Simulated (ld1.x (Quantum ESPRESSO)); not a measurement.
**Building the TM potential for Fe (Z = 26) (LDA (PZ), non-relativistic).**

* Element: iron
* Generator: ld1.x (Quantum ESPRESSO) 7.5
* Type: norm-conserving Troullier–Martins (Kleinman–Bylander form)
* Functional: LDA (PZ)
* Relativity: non-relativistic
* Frozen core: [Ne]
* Valence charge: 16
* Reference configuration: 3s2 3p6 3d6.5 4s1.5 4p0
* Partial waves: 3p (bound): rc 0.90 bohr; 3d (bound): rc 1.55 bohr; 3s (bound): rc 1.35 bohr
* Local potential: the s channel
* Core correction: a·sin(br)/r model core inside 0.75 bohr

Occupied shells without a wave of their own: 4s. They enter only through the test configuration that unscreens the potential, and ld1.x also counts them in the model core charge.

All-electron outer shells of the reference configuration (LDA (PZ), non-relativistic, ld1.x):

| shell | level (eV) | outermost node (bohr) | outermost maximum (bohr) |
| --- | --- | --- | --- |
| 2p | -692.48 | – | 0.18 |
| 3s | -88.92 | 0.33 | 0.71 |
| 3p | -57.06 | 0.30 | 0.72 |
| 3d | -5.92 | – | 0.71 |
| 4s | -4.84 | 1.02 | 2.47 |
| 4p | -1.20 | 1.12 | 3.51 |

Q: Does the generator finish with these settings?

A: Yes, a potential is produced.

Q: Estimate the cutoffs (Ry, on a coarse ladder) from which the occupation-weighted sum of valence levels, in a spherical-Bessel basis at the reference potential, stays within 10 and 1 mRy of its value at 400 Ry.

A: 140 Ry and 230 Ry.

Q: Does the potential have ghost states?

A: No extra level below or beside the all-electron valence levels (p, d, s, f tested).

Q: Tests: 3s2 3p6 3d6 4s2 4p0; 3s2 3p6 3d6 4s1 4p0; 3s2 3p6 3d6 4s0 4p0; 3s2 3p6 3d5 4s0 4p0; 3s2 3p6 3d7 4s0 4p0; 3s2 3p6 3d6 4s1.5 4p0; 3s2 3p6 3d6 4s0 4p1. Which has the largest error in its energy relative to the reference configuration, and how large is it?

A: 3s2 3p6 3d5 4s0 4p0, with -4021 meV (all-electron minus pseudo) on +60.78 eV.

ld1.x takes every shell without a wave as core, so the model core holds the 4s electrons as well and exchange and correlation see them twice. This cancels in the reference configuration, but the file is broken for other ones, and its errors say nothing about a proper core correction.

Cost: the calculation behind this took 1.6 s (wall time) on one thread (processor not recorded).
